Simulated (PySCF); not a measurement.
PySCF input (CCSD(T)/cc-pVDZ):

```python
from pyscf import gto, scf, mp, cc as ccmod

mol = gto.M(
    atom='''
    C     0.01856678    0.00586762    0.50929403
    Cl    0.82549883   -1.21861678   -0.10606132
    Cl   -0.83205181    1.21654586   -0.07368951
    ''',
    basis='cc-pvdz',
    charge=1,
    spin=1,
    verbose=4,
)

mf = scf.UHF(mol)
mf.conv_tol = 1e-10
mf.max_cycle = 100
mf.kernel()
mo, _, stable, _ = mf.stability(return_status=True)
if not stable:
    mf.kernel(mf.make_rdm1(mo, mf.mo_occ))
mp2 = mp.MP2(mf, frozen=11).run()
cc = ccmod.CCSD(mf, frozen=11)
cc.max_cycle = 100
cc.kernel()
et = cc.ccsd_t()
print(f'E(CCSD(T)) = {cc.e_tot + et:.9f}')
```

End of the output:

```
Extra cycle  E= -956.454654794356  delta_E= -3.87e-12  |g|= 9.52e-07  |ddm|= 2.73e-06
converged SCF energy = -956.454654794356  <S^2> = 0.76683435  2S+1 = 2.0167641
uhf_internal: lowest eigs of H = [0.12133043 0.24102926 0.30680518]
<class 'pyscf.scf.uhf.UHF'> wavefunction is stable in the internal stability analysis

******** <class 'pyscf.mp.ump2.UMP2'> ********
nocc = (np.int64(9), np.int64(8)), nmo = (39, 39)
frozen orbitals 11
E(UMP2) = -956.826549165655  E_corr = -0.371894371298742
E(SCS-UMP2) = -956.811029815296  E_corr = -0.356375020940317
E_corr(same-spin) = -0.103728720713277
E_corr(oppo-spin) = -0.268165650585465

******** <class 'pyscf.cc.uccsd.UCCSD'> ********
CC2 = 0
CCSD nocc = (np.int64(9), np.int64(8)), nmo = (39, 39)
frozen orbitals 11
max_cycle = 100
direct = 0
conv_tol = 1e-07
conv_tol_normt = 1e-06
diis_space = 6
diis_start_cycle = 0
diis_start_energy_diff = 1e+09
Init t2, MP2 energy = -0.371894372395561
Init E_corr(UCCSD) = -0.371894372396486
cycle = 1  E_corr(UCCSD) = -0.383866896084897  dE = -0.0119725237  norm(t1,t2) = 0.107852
cycle = 2  E_corr(UCCSD) = -0.396659249939919  dE = -0.0127923539  norm(t1,t2) = 0.0341621
cycle = 3  E_corr(UCCSD) = -0.396979171529236  dE = -0.000319921589  norm(t1,t2) = 0.0245703
cycle = 4  E_corr(UCCSD) = -0.400294386791623  dE = -0.00331521526  norm(t1,t2) = 0.0131527
cycle = 5  E_corr(UCCSD) = -0.400035944292356  dE = 0.000258442499  norm(t1,t2) = 0.00323894
cycle = 6  E_corr(UCCSD) = -0.399998814051131  dE = 3.71302412e-05  norm(t1,t2) = 0.00107397
cycle = 7  E_corr(UCCSD) = -0.400056492999237  dE = -5.76789481e-05  norm(t1,t2) = 0.000533126
cycle = 8  E_corr(UCCSD) = -0.400059705920667  dE = -3.21292143e-06  norm(t1,t2) = 0.00014878
cycle = 9  E_corr(UCCSD) = -0.40005613423907  dE = 3.5716816e-06  norm(t1,t2) = 6.06802e-05
cycle = 10  E_corr(UCCSD) = -0.400057024705395  dE = -8.90466324e-07  norm(t1,t2) = 2.00885e-05
cycle = 11  E_corr(UCCSD) = -0.400056765723308  dE = 2.58982086e-07  norm(t1,t2) = 8.94025e-06
cycle = 12  E_corr(UCCSD) = -0.400056950156672  dE = -1.84433364e-07  norm(t1,t2) = 3.89288e-06
cycle = 13  E_corr(UCCSD) = -0.400056856334988  dE = 9.38216844e-08  norm(t1,t2) = 1.88974e-06
cycle = 14  E_corr(UCCSD) = -0.400056823207366  dE = 3.31276215e-08  norm(t1,t2) = 9.48454e-07
UCCSD converged
E(UCCSD) = -956.8547116175636  E_corr = -0.4000568232073665
UCCSD(T) correction = -0.0158637085713725
E(CCSD(T)) = -956.870575326
```
